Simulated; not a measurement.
Neutral darmstadtium, 110 electrons, occupied as [Rn] 5f14 6d9 7p1 (a chosen configuration; the ground configuration is not known).

Method: scalar-relativistic Kohn-Sham, LDA (Slater exchange, Perdew-Wang correlation), spin-polarised, spherical densities, finite nucleus; open shells are filled with parallel spins first (spin-orbit coupling, left out, can overturn this in heavy ions); Fermi nuclear charge, rms radius 6.05 fm (estimated from 0.836 A^(1/3) + 0.57 fm); computed with a radial shooting solver on a logarithmic mesh with Libxc functionals.

Energy parts (eV):
total: -1215069.21
kinetic: 1582336.58
electron-nucleus: -3215778.28
Hartree: 435743.93
exchange-correlation: -17371.44

Orbitals (lengths in bohr, moments of r in powers of bohr; r(90%) holds 90 % of the orbital's charge):
| orbital | occ. | eigenvalue (eV) | <r^2> | r(90%) | <r^4> | <1/r> |
|---|---|---|---|---|---|---|
| 1s up | 1 | -182789.4 | 0.0001502 | 0.0193 | 7.004e-08 | 178.3 |
| 1s down | 1 | -182789.4 | 0.0001502 | 0.0193 | 7.004e-08 | 178.3 |
| 2s up | 1 | -36874.15 | 0.002188 | 0.0674 | 8.636e-06 | 42.13 |
| 2s down | 1 | -36874.12 | 0.002188 | 0.0674 | 8.636e-06 | 42.13 |
| 2p up | 3 | -28085.13 | 0.002233 | 0.0700 | 0.00001010 | 30.60 |
| 2p down | 3 | -28085.10 | 0.002233 | 0.0700 | 0.00001010 | 30.60 |
| 3s up | 1 | -9827.288 | 0.01420 | 0.164 | 0.0003066 | 15.09 |
| 3s down | 1 | -9827.272 | 0.01420 | 0.164 | 0.0003066 | 15.09 |
| 3p up | 3 | -7475.928 | 0.01681 | 0.180 | 0.0004424 | 11.96 |
| 3p down | 3 | -7475.911 | 0.01681 | 0.180 | 0.0004424 | 11.96 |
| 3d up | 5 | -5988.348 | 0.01432 | 0.171 | 0.0003551 | 10.80 |
| 3d down | 5 | -5988.325 | 0.01432 | 0.171 | 0.0003551 | 10.80 |
| 4s up | 1 | -2771.784 | 0.06354 | 0.339 | 0.005751 | 6.605 |
| 4s down | 1 | -2771.756 | 0.06354 | 0.339 | 0.005751 | 6.605 |
| 4p up | 3 | -2010.196 | 0.07964 | 0.381 | 0.009158 | 5.421 |
| 4p down | 3 | -2010.169 | 0.07964 | 0.381 | 0.009158 | 5.421 |
| 4d up | 5 | -1444.248 | 0.08588 | 0.402 | 0.01114 | 4.856 |
| 4d down | 5 | -1444.218 | 0.08588 | 0.402 | 0.01114 | 4.856 |
| 4f up | 7 | -910.2360 | 0.07807 | 0.396 | 0.01027 | 4.502 |
| 4f down | 7 | -910.2071 | 0.07806 | 0.396 | 0.01027 | 4.502 |
| 5s up | 1 | -702.0818 | 0.2466 | 0.660 | 0.08437 | 3.125 |
| 5s down | 1 | -702.0239 | 0.2466 | 0.660 | 0.08437 | 3.125 |
| 5p up | 3 | -449.2774 | 0.3294 | 0.767 | 0.1528 | 2.570 |
| 5p down | 3 | -449.2214 | 0.3293 | 0.767 | 0.1528 | 2.570 |
| 5d up | 5 | -245.1064 | 0.4268 | 0.885 | 0.2678 | 2.188 |
| 5d down | 5 | -245.0429 | 0.4267 | 0.885 | 0.2675 | 2.188 |
| 6s up | 1 | -120.9204 | 1.059 | 1.37 | 1.580 | 1.396 |
| 6s down | 1 | -120.6832 | 1.057 | 1.37 | 1.574 | 1.398 |
| 5f up | 7 | -58.1991 | 0.6621 | 1.14 | 0.7560 | 1.729 |
| 5f down | 7 | -58.0797 | 0.6606 | 1.14 | 0.7514 | 1.731 |
| 6p up | 3 | -55.5050 | 1.695 | 1.76 | 4.226 | 1.068 |
| 6p down | 3 | -55.1051 | 1.690 | 1.76 | 4.198 | 1.070 |
| 6d up | 5 | -8.3174 | 4.262 | 2.93 | 34.06 | 0.6840 |
| 6d down | 4 | -7.7291 | 4.231 | 2.92 | 33.66 | 0.6867 |
| 7p up | 1 | -2.3503 | 22.04 | 6.67 | 852.5 | 0.2871 |
| 7p down | 0 | -1.7627 | 24.56 | 7.13 | 1121 | 0.2770 |

The highest occupied level is 7p up at -2.350 eV. Spin moment in Bohr magnetons: 2. The electron density at the nucleus is 3.346e+07 e/bohr^3 (large components only). The spin density at the nucleus is -28.02 e/bohr^3 (1s -0.79, 2s -1.64, 3s 0.64, 4s 0.73, 5s -0.15, 6s -26.80).

Time and hardware: the run behind this took 0.44 s of wall time on one thread (processor not recorded).
